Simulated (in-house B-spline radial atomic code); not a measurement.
Checks on a self-consistent run for Md VIII (Md7+), [Xe] 4f14 5d10 5f8 6s2 6p5 6d1. Computed with a B-spline radial code for spherical atoms: Dirac-Hartree-Fock, average of configuration, Fermi nucleus of rms radius 5.89206 fm.

```json
{"orbital": "1s1/2", "q": "2", "ε (Eh)": "-5394.39271", "<1/r>": "146.357", "<r²>": "0.000198893", "small-component weight": "0.15893"}
{"orbital": "2s1/2", "q": "2", "ε (Eh)": "-1056.27877", "<1/r>": "37.8726", "<r²>": "0.00288013", "small-component weight": "0.03822"}
{"orbital": "2p1/2", "q": "2", "ε (Eh)": "-1021.35228", "<1/r>": "37.8877", "<r²>": "0.00194003", "small-component weight": "0.038461"}
{"orbital": "2p3/2", "q": "4", "ε (Eh)": "-794.84027", "<1/r>": "25.4022", "<r²>": "0.00309224", "small-component weight": "0.03113"}
{"orbital": "3s1/2", "q": "2", "ε (Eh)": "-281.02140", "<1/r>": "13.6083", "<r²>": "0.0187129", "small-component weight": "0.013303"}
{"orbital": "3p1/2", "q": "2", "ε (Eh)": "-264.99604", "<1/r>": "13.5223", "<r²>": "0.0166516", "small-component weight": "0.01328"}
{"orbital": "3p3/2", "q": "4", "ε (Eh)": "-211.07967", "<1/r>": "10.2165", "<r²>": "0.0226364", "small-component weight": "0.011136"}
{"orbital": "3d3/2", "q": "4", "ε (Eh)": "-186.40311", "<1/r>": "10.0984", "<r²>": "0.0168273", "small-component weight": "0.010991"}
{"orbital": "3d5/2", "q": "6", "ε (Eh)": "-176.19757", "<1/r>": "9.50201", "<r²>": "0.0183909", "small-component weight": "0.010485"}
{"orbital": "4s1/2", "q": "2", "ε (Eh)": "-80.30894", "<1/r>": "5.824", "<r²>": "0.0851251", "small-component weight": "0.0049811"}
{"orbital": "4p1/2", "q": "2", "ε (Eh)": "-72.81448", "<1/r>": "5.71635", "<r²>": "0.0839502", "small-component weight": "0.0048843"}
{"orbital": "4p3/2", "q": "4", "ε (Eh)": "-57.93950", "<1/r>": "4.61566", "<r²>": "0.108619", "small-component weight": "0.0041101"}
{"orbital": "4d3/2", "q": "4", "ε (Eh)": "-46.18639", "<1/r>": "4.43626", "<r²>": "0.105586", "small-component weight": "0.0038767"}
{"orbital": "4d5/2", "q": "6", "ε (Eh)": "-43.54666", "<1/r>": "4.22614", "<r²>": "0.113107", "small-component weight": "0.0036888"}
{"orbital": "5s1/2", "q": "2", "ε (Eh)": "-22.44994", "<1/r>": "2.6253", "<r²>": "0.348613", "small-component weight": "0.001705"}
{"orbital": "5p1/2", "q": "2", "ε (Eh)": "-19.24391", "<1/r>": "2.51391", "<r²>": "0.371241", "small-component weight": "0.0016028"}
{"orbital": "5p3/2", "q": "4", "ε (Eh)": "-15.35372", "<1/r>": "2.10645", "<r²>": "0.475814", "small-component weight": "0.001321"}
{"orbital": "4f5/2", "q": "6", "ε (Eh)": "-28.05918", "<1/r>": "3.97762", "<r²>": "0.101912", "small-component weight": "0.00332"}
{"orbital": "4f7/2", "q": "8", "ε (Eh)": "-27.33124", "<1/r>": "3.89915", "<r²>": "0.105358", "small-component weight": "0.0032422"}
{"orbital": "5d3/2", "q": "4", "ε (Eh)": "-10.53858", "<1/r>": "1.8991", "<r²>": "0.563427", "small-component weight": "0.0011123"}
{"orbital": "5d5/2", "q": "6", "ε (Eh)": "-9.94058", "<1/r>": "1.81691", "<r²>": "0.604185", "small-component weight": "0.0010458"}
{"orbital": "5f5/2", "q": "3.4286", "ε (Eh)": "-4.59150", "<1/r>": "1.42972", "<r²>": "0.947576", "small-component weight": "0.00068416"}
{"orbital": "5f7/2", "q": "4.5714", "ε (Eh)": "-4.49245", "<1/r>": "1.39992", "<r²>": "0.983546", "small-component weight": "0.00066089"}
{"orbital": "6s1/2", "q": "2", "ε (Eh)": "-6.45662", "<1/r>": "1.17157", "<r²>": "1.50171", "small-component weight": "0.0004859"}
{"orbital": "6p1/2", "q": "1.6667", "ε (Eh)": "-5.32219", "<1/r>": "1.0867", "<r²>": "1.72328", "small-component weight": "0.00043096"}
{"orbital": "6p3/2", "q": "3.3333", "ε (Eh)": "-4.47210", "<1/r>": "0.92233", "<r²>": "2.22931", "small-component weight": "0.00033735"}
{"orbital": "6d3/2", "q": "0.4", "ε (Eh)": "-3.10550", "<1/r>": "0.747645", "<r²>": "3.27808", "small-component weight": "0.00022914"}
{"orbital": "6d5/2", "q": "0.6", "ε (Eh)": "-3.02323", "<1/r>": "0.719749", "<r²>": "3.49134", "small-component weight": "0.00021474"}
```

Electron-electron repulsion V_ee = 12223.5517 hartree.

(1) What total energy follows from the eigenvalues?

(2) Does the Dirac virial theorem hold?

(3) What diamagnetic shielding (Lamb formula) and susceptibility (Langevin formula) do the radii give?

Answers

(1) The eigenvalues count the repulsion twice, so E = Σqε - V_ee = -23556.222 - 12223.552 = -35779.773 hartree; the run printed -35779.773.

(2) For a point nucleus E = -2c²Σq·w, with w the small-component weight. Here Σq·w = 0.95102 and c = 137.0360, so the ratio E/(-2c²Σq·w) is 1.001726; the finite nucleus accounts for the departure from 1.

(3) σ = (α²/3)Σq<1/r> = 934.544/(3·137.036²) = 16589 ppm, and χ = -0.79199×10⁻⁶·Σq<r²> = -29.6×10⁻⁶ cm³/mol with Σq<r²> = 37.369 bohr². Both are non-relativistic formulas without the paramagnetism of open shells; for so heavy an element the full relativistic shielding is larger by tens of per cent and can be twice as large.

Time and hardware: the calculation behind this took 2.7 s of wall time on one thread (processor not recorded).
